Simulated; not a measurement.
Q: Successive ionisation energies (eV) of one element, from differences of total energies of ions in their ground configurations, starting at charge 88: 29521, 29965, 34234, 34701, 136811, 138799. Method: scalar-relativistic Kohn-Sham, LDA (Slater exchange, VWN5 correlation), spin-polarised, spherical densities, finite nucleus; open shells are filled with parallel spins first (spin-orbit coupling, left out, can overturn this in heavy ions); Fermi nuclear charge, rms radius 5.8948 fm; computed with a radial shooting solver on a logarithmic mesh with Libxc functionals. Which element is it?

A: Plutonium (Z = 94). The first species listed is Pu88+ in [He] 2s2 2p2, the last Pu93+ in 1s1.

Timing: 6 timed runs behind this needed 0.03 to 0.07 s of wall time each (median 0.05 s), on one thread (processor not recorded).
